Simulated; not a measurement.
Harmonic frequencies (cm⁻¹) at PBE0-D4/def2-TZVP from the program: 74, 98, 139, 153, 165, 200, 276, 296, 617, 636, 698, 738, 772, 791, 853, 910, 920, 1152, 1183, 1216, 1273, 1278, 1442, 1443, 1449, 1456, 1481, 1495, 1499, 2163, 3005, 3045, 3051, 3062, 3111, 3127, 3131, 3134, 3141.

Each molecule was computed in one conformer, which needn't be the lowest.

Question: Which molecule is it?
A. `C[Si]([SiH3])(Cl)Cl`
B. `C[Si](C)(C)O`
C. `CO[SiH](C)C`
D. `CC(C)O[SiH3]`

Answer: C.

Wall times of runs on species here: PBE0-D4/def2-TZVP vibrational analysis (4 runs), 2 to 4.1 min each. They ran on 2 to 4 threads of Arm Neoverse V2 (where recorded), plus one NVIDIA H100 GPU for one of the runs. Some shared hosts and GPUs; development build.
